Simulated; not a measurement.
Relaxation path of C2H10Ge2 (intended: SMILES [CH3][GeH2][CH2][GeH3]) (torsions set: C1-Ge2-C3-Ge4 = -120 deg, H5-C1-Ge2-C3 = 60 deg, Ge2-C3-Ge4-H12 = 0 deg). Method: PBE0/def2-TZVP, restricted.

```xyz
14

C     -1.9310    -1.0449     0.7996
Ge    -0.9604    -0.0011    -0.5235
C      0.9370    -0.4203    -0.4358
Ge     1.9450     1.1898    -0.0193
H     -1.5506    -0.8049     1.8134
H     -1.7858    -2.1256     0.5956
H     -3.0111    -0.7988     0.7431
H     -1.1717     1.5098    -0.2507
H     -1.4926    -0.3514    -1.9361
H      1.2704    -0.8182    -1.4160
H      1.1122    -1.1818     0.3515
H      0.9725     2.3866     0.1340
H      2.9490     1.4786    -1.1643
H      2.7170     0.9822     1.3084
```
Charge 0, spin multiplicity 1.

Energy above the end point at the optimiser's evaluations (trial steps that it rejected included):

(evaluation, kcal/mol): (1, 4.41); (2, 2.55); (3, 2.15); (5, 2.09); (6, 2.08); (7, 2.08); (8, 2.08); (9, 2.06); (11, 2.01); (12, 1.98); (13, 1.76); (14, 1.35); (15, 1.12); (17, 0.74); (18, 0.53); (19, 0.39); (20, 0.35); (22, 0.15); (23, 0.08); (24, 0.06); (25, 0.03); (26, 0.02); (28, 0.01); (29, 0.01); (30, 0.00); (31, 0.00); (32, 0.00); (34, 0.00); (35, 0.00); (36, 0.00)

Distances along the way (Å):

| evaluation | C1–H7 | C1–H5 | C1–H6 |
|---|---|---|---|
| 1 | 1.11 | 1.11 | 1.11 |
| 8 | 1.09 | 1.09 | 1.09 |
| 15 | 1.09 | 1.09 | 1.09 |
| 22 | 1.09 | 1.09 | 1.09 |
| 29 | 1.09 | 1.09 | 1.09 |
| 36 | 1.09 | 1.09 | 1.09 |

Outcome: the intended bonds are there; minimum (C1). On the way the run lingered on a plateau about 2.08 kcal/mol above its end.
